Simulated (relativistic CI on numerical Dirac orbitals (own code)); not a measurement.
# Hyperfine structure of Ac⁴¹⁺, mass number 227

Calculated at this level of theory: Dirac-Coulomb-Breit CI, KLI orbitals optimised for each configuration, model QED, unscaled Slater integrals (own radial code, finite nucleus).

CI space (outside the closed core [Ar] 3d10): 4s2 4p6 4d10 4f2, 4s2 4p6 4d9 4f3, 4s2 4p6 4d10 4f 5s, 4s2 4p5 4d10 4f3, 4s2 4p6 4d10 4f 5p, 4s2 4p6 4d10 5s2, 4s 4p6 4d10 4f3, 4s2 4p6 4d10 5s 5p, 4s2 4p6 4d10 4f 5d, 4s2 4p6 4d9 4f2 5s, 4s2 4p6 4d10 5p2, 4s2 4p6 4d10 5s 5d, 4s2 4p6 4d9 4f 5s2, 4s2 4p6 4d10 4f 5f, 4s2 4p6 4d9 4f2 5p, 4s2 4p6 4d10 5p 5d. Levels of other configurations are missing.

Nuclear spin I = 3/2, μ = 1.1 μN, Q = 1.74 b (tables of Stone and Pyykkö). The electronic factors are computed for point nuclear moments, without core polarisation or the Bohr-Weisskopf and QED corrections.

| Level | E (eV) | A (MHz) | B (MHz) |
| --- | --- | --- | --- |
| 4s2 4p6 4d10 4f2 3H_4 | 0.0000 | 7896 | 17000 |
| 4s2 4p6 4d10 4f2 3F_2 | 4.1214 | 7998 | -8910 |
| 4s2 4p6 4d10 4f2 3H_5 | 11.5295 | 5614 | 19900 |
| 4s2 4p6 4d10 4f2 3F_3 | 14.0379 | 4977 | -6010 |
| 4s2 4p6 4d10 4f2 3H_6 | 18.3750 | 5255 | 31200 |
| 4s2 4p6 4d10 4f2 3P_1 | 23.0339 | -389 | 6610 |
| 4s2 4p6 4d10 4f2 3F_4 | 26.3547 | 4217 | -2160 |
| 4s2 4p6 4d10 4f2 1I_6 | 27.1492 | 4686 | 35000 |

Levels with J = 0, under 50 % of one LS term, or S terms without an open s electron are left out. Small factors come from cancelling terms and can be off by tens of per cent or more.

At this charge energies of transitions that change n are usually good to better than 1 %, and those within a shell (Δn = 0) to a few per cent.

Q: Give the hyperfine levels of 4s2 4p6 4d10 4f2 3H_4 relative to its centre of gravity.

A: With K = F(F + 1) − I(I + 1) − J(J + 1), E = AK/2 + B[¾K(K + 1) − I(I + 1)J(J + 1)]/[2I(2I − 1)J(2J − 1)]: F = 5/2: -50880, F = 7/2: -34920, F = 9/2: -3478, F = 11/2: 51620 MHz.

LS names give the leading component of a level, which can be under half, so a name can repeat, a term be missing and a line seem to break the LS rules.

Cost: the run behind this took 1.9 s (wall time) on one thread (processor not recorded).
